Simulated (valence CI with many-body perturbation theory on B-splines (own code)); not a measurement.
Energy levels of Md⁹⁶⁺

Computed by configuration interaction combined with many-body perturbation theory (CI+MBPT): three valence electrons over a frozen Dirac-Fock core [He], radial functions for each j: 11 s, 11 p, 10 d, 8 f, 5 g, 2 h, with the one-electron correlation potential Σ1 (screened to all orders), the two-electron term Σ2, the three-electron term Σ3, Breit, model QED; selected single and double excitations, second order for the rest, scaled by the run's own slope (own B-spline code, finite nucleus).

The last digits are not significant, and no measured levels were compared; by estimate large intervals hold to a few tenths of a per cent, small ones and those within an open d or f shell to about a per cent.

Levels 136 to 180 of 195, with energies above the lowest level, (2s^2 2p1/2) J=1/2. "Leading %" is the weight of the configuration and term that name the level; weights of strongly mixed levels are sums over their largest components and can fall short, so below about 35 % the name and the second component can differ from the true leading terms, or belong to a minority configuration. In the jj column 3d3/2^4 stands for four electrons in 3d with j = 3/2. Lifetimes count E1, E2, E3, M1 and M2 decay at the calculated energies, and are blank where another channel may lead or the interval is too uncertain; long ones can be off by a factor of two.

```csv
No.,Configuration,Term,J,E (× 10³ cm⁻¹),Leading %,g,Leading jj,Lifetime
136,2p2 3d,4D,7/2,266120,47,1.276,2p1/2 2p3/2 3d5/2 (100 %),2.15 fs
137,2p2 3d,2G,9/2,266230,66,1.135,2p1/2 2p3/2 3d5/2 (100 %),2.60 fs
138,2p2 3d,2P,3/2,266310,46,1.300,2p1/2 2p3/2 3d5/2 (100 %),223 as
139,2p2 3d,2F,5/2,266330,43,1.076,2p1/2 2p3/2 3d5/2 (100 %),203 as
140,2p2 3d,2D,5/2,266490,45,1.267,2p1/2 2p3/2 3d5/2 (100 %),109 as
141,2p2 3d,2F,7/2,266530,72,1.104,2p1/2 2p3/2 3d5/2 (100 %),106 as
142,2p2 3d,2D,3/2,266690,58,0.929,2p1/2 2p3/2 3d5/2 (100 %),153 as
143,2p2 3d,2P,1/2,266730,55,1.271,2p1/2 2p3/2 3d5/2 (100 %),150 as
144,2s2 5s,2S,1/2,277160,99,1.987,2s^2 5s (99 %),1.70 fs
145,2s2 5p,2P°,1/2,277380,99,0.651,2s^2 5p1/2 (99 %),2.46 fs
146,2s 2p 5s,4P°,1/2,279610,74,2.124,2s 2p1/2 5s (100 %),1.80 fs
147,2s 2p 5p,4D,1/2,279810,63,0.476,2s 2p1/2 5p1/2 (100 %),1.51 fs
148,2s 2p 5s,4P°,3/2,279930,56,1.484,2s 2p1/2 5s (100 %),1.76 fs
149,2s 2p 5s,2P°,1/2,279980,84,0.845,2s 2p1/2 5s (100 %),1.86 fs
150,2s 2p 5p,4D,3/2,280120,38,1.039,2s 2p1/2 5p1/2 (100 %),1.15 fs
151,2s 2p 5p,4P,1/2,280200,38,1.604,2s 2p1/2 5p1/2 (100 %),1.82 fs
152,2s2 5p,2P°,3/2,280630,98,1.324,2s^2 5p3/2 (98 %),5.87 fs
153,2s2 5d,2D,3/2,280750,98,0.789,2s^2 5d3/2 (98 %),638 as
154,2s2 5d,2D,5/2,281540,99,1.190,2s^2 5d5/2 (99 %),754 as
155,2s2 5f,2F°,5/2,281600,99,0.846,2s^2 5f5/2 (99 %),1.38 fs
156,2s2 5f,2F°,7/2,281960,99,1.133,2s^2 5f7/2 (99 %),1.48 fs
157,2s2 5g,2G,7/2,281970,99,0.878,2s^2 5g7/2 (99 %),2.52 fs
158,2s2 5g,2G,9/2,282180,99,1.101,2s^2 5g9/2 (99 %),2.59 fs
159,2s 2p 5p,4P,3/2,283080,29,1.343,2s 2p1/2 5p3/2 (100 %),3.05 fs
160,2s 2p 5d,4F°,3/2,283180,53,0.726,2s 2p1/2 5d3/2 (100 %),1.04 fs
161,2s 2p 5p,2P,1/2,283400,44,1.397,2s 2p1/2 5p3/2 (97 %),1.56 fs
162,2s 2p 5p,2D,5/2,283410,43,1.287,2s 2p1/2 5p3/2 (100 %),6.15 fs
163,2s 2p 5p,2D,3/2,283410,37,1.278,2s 2p1/2 5p3/2 (100 %),2.14 fs
164,2s 2p 5d,2F°,5/2,283500,39,0.969,2s 2p1/2 5d3/2 (100 %),1.84 fs
165,2s 2p 5d,2D°,3/2,283530,28,0.974,2s 2p1/2 5d3/2 (100 %),638 as
166,2s 2p 5d,4D°,1/2,283530,50,0.493,2s 2p1/2 5d3/2 (99 %),459 as
167,2p2 5s,4P,1/2,283880,43,1.972,2p1/2^2 5s (96 %),1.90 fs
168,2s 2p 5d,4D°,5/2,283980,27,1.211,2s 2p1/2 5d5/2 (100 %),753 as
169,2s 2p 5f,4G,5/2,284030,43,0.845,2s 2p1/2 5f5/2 (100 %),1.42 fs
170,2p2 5p,2P°,1/2,284050,47,0.649,2p1/2^2 5p1/2 (98 %),1.22 fs
171,2s 2p 5d,2F°,7/2,284300,43,1.202,2s 2p1/2 5d5/2 (100 %),751 as
172,2s 2p 5d,2F°,5/2,284320,33,1.171,2s 2p1/2 5d5/2 (100 %),753 as
173,2s 2p 5d,2P°,3/2,284320,40,1.168,2s 2p1/2 5d5/2 (100 %),756 as
174,2s 2p 5f,2G,7/2,284350,39,0.958,2s 2p1/2 5f5/2 (100 %),1.44 fs
175,2s 2p 5f,4G,5/2,284360,31,0.893,2s 2p1/2 5f5/2 (100 %),1.41 fs
176,2s 2p 5f,4F,3/2,284360,45,0.691,2s 2p1/2 5f5/2 (100 %),1.39 fs
177,2s 2p 5f,2G,7/2,284390,27,1.137,2s 2p1/2 5f7/2 (100 %),1.49 fs
178,2s 2p 5g,4H°,7/2,284390,41,0.878,2s 2p1/2 5g7/2 (100 %),2.52 fs
179,2s 2p 5g,4F°,9/2,284610,26,1.101,2s 2p1/2 5g9/2 (100 %),2.59 fs
180,2s 2p 5f,2G,9/2,284720,43,1.155,2s 2p1/2 5f7/2 (100 %),1.49 fs
```

The run behind this needed 71 s (wall time) on one thread of Arm Neoverse V2. The host was shared, so the time is rough.
